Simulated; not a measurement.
Values are calculated unless marked as measured or tabulated.
The radon ion Rn2+, configuration [Hg] 6p4.

Code: a radial shooting solver on a logarithmic mesh with Libxc functionals. Model: scalar-relativistic Kohn-Sham, LDA (Slater exchange, Perdew-Wang correlation), spin-polarised, spherical densities, point nucleus; open shells are filled with parallel spins first (spin-orbit coupling, left out, can overturn this in heavy ions).

Energy parts (eV):
part                       energy
total                  -640642.84
kinetic                 735070.63
electron-nucleus      -1606534.43
Hartree                 241889.62
exchange-correlation    -11068.67

Orbitals (lengths in bohr, moments of r in powers of bohr; r(90%) holds 90 % of the orbital's charge):
orbital  occ.  eigenvalue (eV)  r(90%)
1s up       1        -98597.55  0.0277
1s down     1        -98597.50  0.0277
2s up       1        -17971.87  0.0985
2s down     1        -17971.84  0.0985
2p up       3        -15241.87  0.0948
2p down     3        -15241.83  0.0948
3s up       1        -4422.400   0.240
3s down     1        -4422.367   0.240
3p up       3        -3650.903   0.248
3p down     3        -3650.866   0.248
3d up       5        -2912.264   0.233
3d down     5        -2912.229   0.233
4s up       1        -1068.749   0.511
4s down     1        -1068.696   0.511
4p up       3        -816.2051   0.553
4p down     3        -816.1476   0.552
4d up       5        -539.2106   0.592
4d down     5        -539.1477   0.592
4f up       7        -237.0817   0.639
4f down     7        -237.0142   0.639
5s up       1        -221.8482    1.09
5s down     1        -221.7052    1.09
5p up       3        -147.8365    1.25
5p down     3        -147.6733    1.25
5d up       5         -66.3236    1.59
5d down     5         -66.0096    1.58
6s up       1         -41.3641    2.58
6s down     1         -40.2477    2.57
6p up       3         -25.7439    3.23
6p down     1         -24.5203    3.26
7s up       0         -11.9076    5.78
7s down     0         -11.4806    5.91
6d up       0         -11.1316    4.97
6d down     0         -10.3464    5.19
7p up       0          -8.1184    7.33
7p down     0          -7.8872    7.50
5f up       0          -6.5749    5.41
5f down     0          -5.8305    6.09

The highest occupied level is 6p down at -24.520 eV. For comparison, the ionisation energy in NIST's Atomic Spectra Database is 29 eV (semi-empirical). In exact Kohn-Sham theory the highest level is minus the ionisation energy, but local and semilocal functionals leave it too shallow, through self-interaction and a potential that decays too fast; potentials with the right tail come closer.

The run behind this took 0.42 s of wall time on one thread (processor not recorded).
